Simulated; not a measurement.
Results of a calculation; reference values are marked as such.
Isoelectronic series with 9 electrons, each ion in its NIST ground configuration. Code: a radial shooting solver on a logarithmic mesh with Libxc functionals. Model: Dirac Kohn-Sham, LDA (Slater exchange, Perdew-Wang correlation), spin-unpolarised, spherical densities, finite nucleus; open shells fill j = l - 1/2 first; Fermi nuclear charge, rms radius of each element as measured or else 0.836 A^(1/3) + 0.57 fm. Total energies (hartree) and orbital eigenvalues (hartree) (* marks an orbital that is empty in some or all of the ions):

| ion | configuration | E (hartree) | 3p3/2* | 3p1/2* | 3s1/2* | 2p3/2 | 2p1/2 |
|---|---|---|---|---|---|---|---|
| Tm60+ | [He] 2s2 2p5 | -8988.6699 | -214.1831 | -224.7331 | -229.0970 | -496.9448 | -534.8760 |
| Yb61+ | [He] 2s2 2p5 | -9277.8026 | -221.3263 | -232.6028 | -237.0604 | -513.1179 | -553.6129 |
| Lu62+ | [He] 2s2 2p5 | -9572.5511 | -228.5928 | -240.6361 | -245.1888 | -529.5595 | -572.7584 |
| Hf63+ | [He] 2s2 2p5 | -9873.0328 | -235.9829 | -248.8353 | -253.4851 | -546.2700 | -592.3196 |
| Ta64+ | [He] 2s2 2p5 | -10179.2673 | -243.4971 | -257.2028 | -261.9506 | -563.2503 | -612.3037 |
| W65+ | [He] 2s2 2p5 | -10491.3456 | -251.1358 | -265.7409 | -270.5880 | -580.5010 | -632.7183 |
| Re66+ | [He] 2s2 2p5 | -10809.3716 | -258.8994 | -274.4523 | -279.4001 | -598.0226 | -653.5714 |
| Os67+ | [He] 2s2 2p5 | -11133.3926 | -266.7884 | -283.3396 | -288.3888 | -615.8161 | -674.8710 |
| Ir68+ | [He] 2s2 2p5 | -11463.5856 | -274.8032 | -292.4056 | -297.5584 | -633.8819 | -696.6261 |
| Pt69+ | [He] 2s2 2p5 | -11799.9680 | -282.9443 | -301.6531 | -306.9102 | -652.2209 | -718.8454 |
| Au70+ | [He] 2s2 2p5 | -12142.6896 | -291.2122 | -311.0851 | -316.4482 | -670.8337 | -741.5384 |
| Hg71+ | [He] 2s2 2p5 | -12491.8192 | -299.6074 | -320.7048 | -326.1747 | -689.7211 | -764.7148 |
| Tl72+ | [He] 2s2 2p5 | -12847.5118 | -308.1304 | -330.5154 | -336.0939 | -708.8838 | -788.3851 |
| Pb73+ | [He] 2s2 2p5 | -13209.8395 | -316.7816 | -340.5204 | -346.2082 | -728.3226 | -812.5597 |
| Bi74+ | [He] 2s2 2p5 | -13578.9513 | -325.5615 | -350.7232 | -356.5218 | -748.0383 | -837.2500 |
| Po75+ | [He] 2s2 2p5 | -13954.9214 | -334.4708 | -361.1275 | -367.0373 | -768.0316 | -862.4676 |
| At76+ | [He] 2s2 2p5 | -14338.0582 | -343.5098 | -371.7374 | -377.7620 | -788.3032 | -888.2253 |
| Rn77+ | [He] 2s2 2p5 | -14727.9586 | -352.6794 | -382.5562 | -388.6893 | -808.8546 | -914.5341 |
| Fr78+ | [He] 2s2 2p5 | -15125.5026 | -361.9797 | -393.5892 | -399.8378 | -829.6855 | -941.4104 |

Cost: 19 timed runs behind this needed 0.06 s of wall time each, on one thread (processor not recorded).
